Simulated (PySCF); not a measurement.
# Telling isomers of C7H13FSi2 apart by NMR

Theoretical values (PySCF 2.14.0 with density-fitted response routines): σ from GIAO-PBE0/pcSseg-1, structure optimised with GFN2-xTB. No solvent model, single conformer, fast rotation and ring inversion assumed for equivalent nuclei, relativity neglected.

Chemical shifts δ = σref − σ; ¹H, ¹³C against TMS, all at this level. Splittings of carbon signals by F and P are missing where no couplings were computed. Where no couplings were computed, multiplicities follow the n + 1 count of equivalent neighbours, and m marks all less simple cases (inequivalent or close neighbours, rings, F or P nearby). Shifts are as computed. Against solution values, carbons near 30 ppm lie about +3 ppm off and those near 130 ppm about +5 ppm. Of 1309 compounds with measured shifts, 239 miss one by over three times the rms of a fit or turn the order of signals round; such compounds aren't used in these exercises.

(1) Tabulate the signals of `CC1=C(F)[SiH2][Si@@H]1C1CCC1`, `C=C(C)[C@@H]1[SiH2]C=C[SiH2][C@H]1F`, `F[SiH2]C#C[C@H]([SiH3])C1CCC1` and their relative energies.

(2) What is the quickest way to tell CC1=C(F)[SiH2][Si@@H]1C1CCC1 from F[SiH2]C#C[C@H]([SiH3])C1CCC1?

(3) What is the quickest way to tell CC1=C(F)[SiH2][Si@@H]1C1CCC1 from C=C(C)[C@@H]1[SiH2]C=C[SiH2][C@H]1F?

(4) What is the quickest way to tell C=C(C)[C@@H]1[SiH2]C=C[SiH2][C@H]1F from F[SiH2]C#C[C@H]([SiH3])C1CCC1?

## Answers

(1) 
| SMILES | carbon types | δC | δH | E rel. (kcal/mol) |
| --- | --- | --- | --- | --- |
| CC1=C(F)[SiH2][Si@@H]1C1CCC1 | 2×C 1×CH 3×CH2 1×CH3 | 176.5, 153.2, 27.1, 23.9, 23.0, 21.2, 16.6 | 4.63 (m, 1H), 4.59 (m, 1H), 4.55 (m, 1H), 2.43 (m, 1H), 2.39 (m, 1H), 2.26 (m, 1H), 2.21 (m, 1H), 2.18 (m, 1H), 2.15 (m, 1H), 2.00 (s, 3H), 1.94 (m, 1H) | 14.3 |
| C=C(C)[C@@H]1[SiH2]C=C[SiH2][C@H]1F | 1×C 4×CH 1×CH2 1×CH3 | 156.5, 153.1, 151.5, 119.0, 86.4, 43.5, 21.5 | 7.29 (m, 1H), 7.21 (m, 1H), 5.26 (m, 1H), 5.22 (m, 1H), 5.17 (m, 1H), 4.60 (m, 1H), 4.52 (m, 1H), 4.45 (m, 1H), 4.26 (m, 1H), 3.03 (m, 1H), 2.03 (s, 3H) | 7.7 |
| F[SiH2]C#C[C@H]([SiH3])C1CCC1 | 2×C 2×CH 3×CH2 | 120.0, 83.8, 36.9, 30.7, 28.7, 26.6, 15.9 | 5.16 (m, 1H), 5.14 (m, 1H), 3.88 (d, 3H), 2.60 (m, 1H), 2.47 (m, 1H), 2.25 (m, 1H), 2.01 (m, 1H), 1.94 (m, 1H), 1.93 (m, 1H), 1.89 (m, 1H), 1.62 (m, 1H) | 0.0 |

Energies are electronic energies at PBE0/pcSseg-1 on these geometries, without zero-point or thermal terms, each for the one conformer computed, which needn't be the lowest.

(2) Both give the same number of carbon signals, but DEPT or the intensities differ. The first has an allylic methyl carbon (CH3) at 16.6 ppm, the second an alkyne carbon (C) at 83.8 ppm. Their most deshielded carbons lie at 176.5 and 120.0 ppm. In the proton spectra the most deshielded non-exchanging signals are 4.63 (m, 1H) and 5.16 (m, 1H).

(3) Both give the same number of carbon signals, but DEPT or the intensities differ. The first has an sp3 CH2 in a ring at 27.1 ppm, the second an alkene CH at 156.5 ppm. Their most deshielded carbons lie at 176.5 and 156.5 ppm. In the proton spectra the most deshielded non-exchanging signals are 4.63 (m, 1H) and 7.29 (m, 1H).

(4) Both give the same number of carbon signals, but DEPT or the intensities differ. The first has an alkene CH at 156.5 ppm, the second an alkyne carbon (C) at 83.8 ppm. Their most deshielded carbons lie at 156.5 and 120.0 ppm. In the proton spectra the most deshielded non-exchanging signals are 7.29 (m, 1H) and 5.16 (m, 1H).

Time and hardware: 3 timed runs behind this (PBE0/pcSseg-1 NMR shielding; inputs of 23 atoms) needed 66 s to 2.3 min of wall time each, on one thread of Arm Neoverse N1 or Arm Neoverse V2. The hosts were shared with other jobs, which can slow a run.
